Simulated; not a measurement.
Reactions of BH8NOSi2, SMILES `BO[SiH](N)[SiH3]`.

Isolated molecules relaxed with PBE0-D4/def2-TZVP; ΔE leaves out vibrations. CBS: MP2 limit from def2 TZ/QZ plus the TZ coupled-cluster correction, frozen cores. This one scheme is used for every species. For Br outer-core shells are correlated without core-valence functions, which leaves a few kJ/mol of doubt a bond. Scalar relativity is left out up to krypton. Each species was taken in one conformer, which may not be the lowest.

```json
{"reaction": "`BO[SiH](N)[SiH3]` → `BO[SiH2]N` + `[SiH2]`", "CCSD/CBS(def2) (kJ/mol)": "223", "CCSD(T)/CBS(def2) (kJ/mol)": "229"}
{"reaction": "`BO[SiH](N)[SiH3]` + `[CH2]1[NH][AlH]1` → `[SiH3][N]1[CH2][AlH]1` + `BO[SiH2]N`", "CCSD/CBS(def2) (kJ/mol)": "-80", "CCSD(T)/CBS(def2) (kJ/mol)": "-78"}
{"reaction": "`BO[SiH](N)[SiH3]` + `SC1CO1` → `[SiH3]SC1CO1` + `BO[SiH2]N`", "CCSD/CBS(def2) (kJ/mol)": "-66", "CCSD(T)/CBS(def2) (kJ/mol)": "-66"}
{"reaction": "`BO[SiH](N)[SiH3]` + HBr → `N[SiH]([SiH3])Br` + `BO`", "CCSD/CBS(def2) (kJ/mol)": "-11", "CCSD(T)/CBS(def2) (kJ/mol)": "-11"}
{"reaction": "`BO[SiH](N)[SiH3]` + `CBCC` → `CCB(C)[SiH3]` + `BO[SiH2]N`", "CCSD/CBS(def2) (kJ/mol)": "13", "CCSD(T)/CBS(def2) (kJ/mol)": "13"}
{"reaction": "`BO[SiH](N)[SiH3]` + H₂ → `BO[SiH2]N` + SiH₄", "CCSD/CBS(def2) (kJ/mol)": "-33", "CCSD(T)/CBS(def2) (kJ/mol)": "-27"}
{"reaction": "`BO[SiH](N)[SiH3]` + HCl → `N[SiH]([SiH3])Cl` + `BO`", "CCSD/CBS(def2) (kJ/mol)": "-10", "CCSD(T)/CBS(def2) (kJ/mol)": "-11"}
{"reaction": "`BO[SiH](N)[SiH3]` → `BO[SiH3]` + `N[SiH]`", "CCSD/CBS(def2) (kJ/mol)": "169", "CCSD(T)/CBS(def2) (kJ/mol)": "173"}
{"reaction": "`BO[SiH](N)[SiH3]` + CH₃OH → `CO[SiH](N)[SiH3]` + `BO`", "CCSD/CBS(def2) (kJ/mol)": "-4", "CCSD(T)/CBS(def2) (kJ/mol)": "-5"}
```

Largest T1 diagnostic: 0.015, for `N[SiH]`.

Wall times of runs on species here (2 to 16 atoms): PBE0-D4/def2-TZVP relaxation (20 runs), 0.15 s to 2.1 min each on 2 to 4 threads, plus one NVIDIA H100 GPU for one of the runs; PBE0-D4/def2-TZVP vibrational analysis (16 runs), 0.15 s to 3.4 min each on 2 to 4 threads. They ran on various AMD EPYC, Arm Neoverse and Intel Xeon processors (where recorded). Some hosts and some GPUs were shared, so the times are rough. The program was a development build.
